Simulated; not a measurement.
Values are calculated unless marked as measured or tabulated.
Sn+, configuration [Kr] 4d8 5s2 5p1 6p2 (not the ground configuration). Code: a radial shooting solver on a logarithmic mesh with Libxc functionals. Model: Dirac Kohn-Sham, BLYP, spin-unpolarised, spherical densities, point nucleus; open shells fill j = l - 1/2 first.

Normalised radial functions P(r) = r R(r) (large component), r in bohr:

```
   r/bohr * 4p3/2, o 5p1/2, + 6s1/2 (the largest magnitude, 1.16, reaches the edge; | marks zero, & curves that meet)
 0.003468                             &+
 0.004737                             &+
  0.00642                             o&
 0.008771                             o&
  0.01198                             |&*
  0.01637                             |& *
  0.02219                             |+o *
  0.03031                             + o   *
  0.04141                             +  o     *
  0.05612                            +|   o     *
  0.07667                           + |  o      *
   0.1047                           + | o   *
   0.1431                          *o +
   0.1939                 *      o    | +
   0.2649             *          o    |  +
   0.3619                      *     o|+
   0.4945                          +  |     o     *
   0.6701                         +   |        o                *
   0.9155                             +   o                      *
    1.251                      o      |    +           *
    1.709             o               |     *+
    2.316            o                |&
    3.164                  o  +       *
    4.322                +        o   *
    5.858                   +        o*
    8.002                         +   &
    10.93                            +&
    14.94                             &
```

4p3/2: eigenvalue -118.43 eV, 2 radial nodes at r = 0.131, 0.410 bohr, <r> = 0.880 bohr, 90 % of the charge inside 1.29 bohr. 5p1/2: eigenvalue -20.642 eV, 3 radial nodes at r = 0.125, 0.384, 1.03 bohr, <r> = 2.32 bohr, 90 % of the charge inside 3.37 bohr. 6s1/2 (empty): eigenvalue -8.039 eV, 5 radial nodes at r = 0.0363, 0.144, 0.386, 0.937, 2.39 bohr, <r> = 4.77 bohr, 90 % of the charge inside 6.74 bohr.

The calculation behind this took 0.29 s of wall time on one thread (processor not recorded).
